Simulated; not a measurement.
Reactions of CH3ClOSi, SMILES `O=C[SiH2]Cl`.

Gas-phase electronic energies from the program, PBE0-D4/def2-TZVP geometries. CCSD(T)/CBS adds triple-zeta CCSD(T) − MP2 to the extrapolated MP2 energy (def2 sets, frozen cores). This one scheme is used for every species. For Ga outer-core shells are correlated without core-valence functions, which leaves a few kJ/mol of doubt a bond. Scalar relativity is left out up to krypton. One conformer a species, not always the lowest.

(1) Order these by ΔE at CCSD(T)/CBS, lowest first. (An estimate is asked.)
A. `O=C[SiH2]Cl` + `OB[SiH3]` → `O=C[SiH2]BO` + `[SiH3]Cl`
B. `O=C[SiH2]Cl` + `[CH3][Al]1[CH2][S]1` → `C[SiH2]C=O` + `[Cl][Al]1[CH2][S]1`
C. `O=C[SiH2]Cl` → `ClC1O[SiH2]1`
D. `O=C[SiH2]Cl` + `N[SiH2][SiH3]` → `[SiH3][SiH2]N[SiH2]Cl` + `C=O`
E. `O=C[SiH2]Cl` + `[CH3][GaH][NH2]` → `[NH2][GaH][SiH2]C=O` + `CCl`
F. `O=C[SiH2]Cl` + CH₃NH₂ → `CN[SiH2]C=O` + HCl
G. `O=C[SiH2]Cl` + `C=N[SiH2]N[SiH3]` → `[SiH3]N[SiH2][SiH2]Cl` + `C=NC=O`

Largest T1 diagnostic: 0.017, for `O=C[SiH2]BO`.

Answers

(1) D (-94.6 kJ/mol), B (-52.9 kJ/mol), A (-21.7 kJ/mol), G (+28.5 kJ/mol), F (+40.6 kJ/mol), C (+118.2 kJ/mol), E (+133.5 kJ/mol).

Wall-clock times of runs on species here (2 to 13 atoms): PBE0-D4/def2-TZVP relaxation (20 runs), 0.65 s to 2.9 min each; PBE0-D4/def2-TZVP vibrational analysis (16 runs), 1.5 s to 6.3 min each. They ran on 2 to 4 threads of various AMD EPYC, Arm Neoverse and Intel Xeon processors (where recorded). Some hosts were shared with other jobs. The program was a development build.
